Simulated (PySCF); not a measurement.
These 3 structures share the formula C7H12O. Method: PBE0-D3(BJ)/def2-SVP geometry optimisation, gas phase (PySCF). One conformer each; no zero-point energy, no entropy. No frequencies were run at this level. Point groups hold within 0.08 Å.

Question: Rank from lowest to highest electronic energy at this level (kcal/mol).
A. `[CH2:1]=[C:2]1[CH2:3][CH2:4][C@@:5]1([CH3:6])[O:7][CH3:8]` with C4–C5–O7–C8 162°, C1–C2–C3–C4 -155°, C2–C3–C4–C5 -16°, C3–C4–C5–C6 137°, C1–C2–C5–C4 155°
B. `[CH2:1]=[C:2]([CH3:3])/[C:4]([CH3:5])=[CH:6]/[O:7][CH3:8]` with C1–C2–C4–C5 -1°, C4–C6–O7–C8 179°
C. `[CH3:1][O:2][C@@H:3]1[CH2:4][C@@H:5]2[CH2:6][CH2:7][C@H:8]12` with C1–O2–C3–C4 176°

Answer: B (0.0), A (7.2), C (8.3).

As drawn, the lowest has a C=C bond outside aromatic rings, which the highest lacks; the highest has a four-membered ring, which the lowest lacks. Neighbours under 2.5 kcal/mol apart (C=C1CC[C@@]1(C)OC and CO[C@@H]1C[C@@H]2CC[C@@H]21) can change places with a better method, another conformer or zero-point energy.

```json
{"SMILES": "C=C(C)/C(C)=C/OC", "E (Eh)": "-348.49196", "E rel (kcal/mol)": "0.0", "dipole (D)": "2.19", "point group": "–", "A, B, C (MHz)": "3721, 1182, 912.6"}
{"SMILES": "C=C1CC[C@@]1(C)OC", "E (Eh)": "-348.48045", "E rel (kcal/mol)": "7.2", "dipole (D)": "0.88", "point group": "C1", "A, B, C (MHz)": "2549, 1902, 1699"}
{"SMILES": "CO[C@@H]1C[C@@H]2CC[C@@H]21", "E (Eh)": "-348.47880", "E rel (kcal/mol)": "8.3", "dipole (D)": "1.17", "point group": "C1", "A, B, C (MHz)": "3993, 1653, 1391"}
```

As an exercise, what shares would exp(−E/RT) give at 1000 K from these electronic energies alone (no entropy, no degeneracies)?

RT = 1.987 kcal/mol: C=C(C)/C(C)=C/OC 96.0 %, C=C1CC[C@@]1(C)OC 2.5 %, CO[C@@H]1C[C@@H]2CC[C@@H]21 1.5 %.

Run times: 3 timed runs behind this (PBE0-D3(BJ)/def2-SVP geometry optimisation; inputs of 20 atoms) needed 70 s to 4.7 min of wall time each, on one thread of Arm Neoverse V1 (where recorded). Some hosts were shared with other jobs.
